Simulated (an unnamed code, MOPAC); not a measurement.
Molecule: SrF (charge 0, doublet). SMILES: [F][Sr]
Geometry: optimised at B3LYP-D3(BJ)/def2-TZVP (unnamed code).

Unscaled harmonic wavenumbers (cm⁻¹) in rising order, each level at its own minimum reached from this structure; the order of modes can differ between levels, and a negative number is imaginary. B3LYP-D3(BJ)/def2-TZVP (unnamed code): 491.

PM3 (MOPAC): 551. Zero-point energy 0.8 against 0.7 kcal/mol; where all levels lie over 400 cm⁻¹, the wavenumbers are on average 1.123 times those of B3LYP-D3(BJ)/def2-TZVP.

PM7 (MOPAC): 615. Zero-point energy 0.9 against 0.7 kcal/mol; where all levels lie over 400 cm⁻¹, the wavenumbers are on average 1.252 times those of B3LYP-D3(BJ)/def2-TZVP.

HF/6-31G* with LANL2DZ past Ar (unnamed code): 496. Zero-point energy 0.7 against 0.7 kcal/mol; where all levels lie over 400 cm⁻¹, the wavenumbers are on average 1.011 times those of B3LYP-D3(BJ)/def2-TZVP.

B3LYP/6-31G* with LANL2DZ past Ar (unnamed code): 447. Zero-point energy 0.6 against 0.7 kcal/mol; where all levels lie over 400 cm⁻¹, the wavenumbers are on average 0.910 times those of B3LYP-D3(BJ)/def2-TZVP.
